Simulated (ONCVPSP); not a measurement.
# What one change does to a pseudopotential (U (Z = 92), ONCV)

```
Element                 : uranium
Generator               : ONCVPSP 4.0.1
Type                    : optimised norm-conserving Vanderbilt (ONCV)
Functional              : PBE
Relativity              : scalar-relativistic
Frozen core             : [Xe] 4f14 5d10
Valence charge          : 14
Reference configuration : 5f3 6s2 6p6 6d1 (charge +2)
Partial waves           : 6s: rc 1.75 bohr, ncon 5, nbas 9, qcut 2.9 1/bohr, 3 projectors, debl 2 Ha; 6p: rc 1.85 bohr, ncon 4, nbas 7, qcut 5.2 1/bohr, 2 projectors, debl 0.9 Ha; 6d: rc 2.60 bohr, ncon 4, nbas 8, qcut 3.2 1/bohr, 3 projectors, debl 2.7 Ha; 5f: rc 1.95 bohr, ncon 3, nbas 7, qcut 8.2 1/bohr, 2 projectors, debl 3.4 Ha
Local potential         : polynomial inside 1.15 bohr (lpopt 5, dvloc0 1 Ha)
Core correction         : Teter function, fcfact 3.5, rcfact 1.55
```

In the s channel the program set the typed energies aside and used -2.240, 0.250, 2.250 Ha. In the p channel the program set the typed energies aside and used -1.333, 0.250 Ha.

Change: all radii but the core radius scaled by about 1.07 (s 1.88, p 1.98, d 2.78, f 2.08 bohr); local potential polynomial inside 1.24 bohr (lpopt 5, dvloc0 1 Ha).

Cutoffs: the cutoffs (Ha) at which the residual kinetic energy of the hardest occupied pseudo-wave falls to 1 and 0.1 mHa per electron; they do not see the model core or the augmentation charge, which bear on the density cutoff. Errors are all-electron minus pseudo energies relative to the spin-unpolarised reference configuration.

Task: What does the change do?

Result: The potential gets softer (71 Ha and 79 Ha → 61 Ha and 69 Ha); the bound ghost in p, s disappears; the lowest positive-energy flag moves from d at 160.1 eV to p at 6.2 eV; of the 4 tests that both files solve, the error grows in 1 and shrinks in 1 by more than 15 % and 0.3 meV (median size 1.6 → 1.5 meV). A larger radius leaves more room for a smooth pseudo-wave, so fewer plane waves are needed.

| quantity | base | changed |
| --- | --- | --- |
| cutoff, loose | 71 Ha | 61 Ha |
| cutoff, tight | 79 Ha | 69 Ha |
| loose cutoff by channel | s 71 Ha, p 13 Ha, d 4.7 Ha, f 28 Ha | s 61 Ha, p 12 Ha, d 4.8 Ha, f 26 Ha |
| bound ghosts | p, s | none |
| GHOST(+) flags under 300 eV | d at 160.1 eV | p at 6.2 eV, s at 70.4 eV, d at 181.0 eV |
| error for 5f3 6s2 6p6 6d1 7s2, meV [ΔE -18.75 eV] | -0.6 | -1.3 |
| error for 5f3 6s2 6p6 6d1 7s1, meV [ΔE -12.05 eV] | +1.8 | +1.5 |
| error for 5f3 6s2 6p6 6d0, meV [ΔE 18.15 eV] | -25 | -24 |
| error for 5f3 6s2 6p6 6d1.5 7s1.5, meV [ΔE -17.78 eV] | +1.5 | +1.5 |
| rms error of d²Exc/dni dnj with the model core, mHa | 1.89 | 2.01 |

 A true bound ghost makes a file unfit for plane-wave use even where its test errors are small: the radial tests pick states by their node count and pass the ghost by.

Of two timed runs behind this, the shorter took 5.8 s of wall time and the longer 6.1 s, on one thread (processor not recorded).
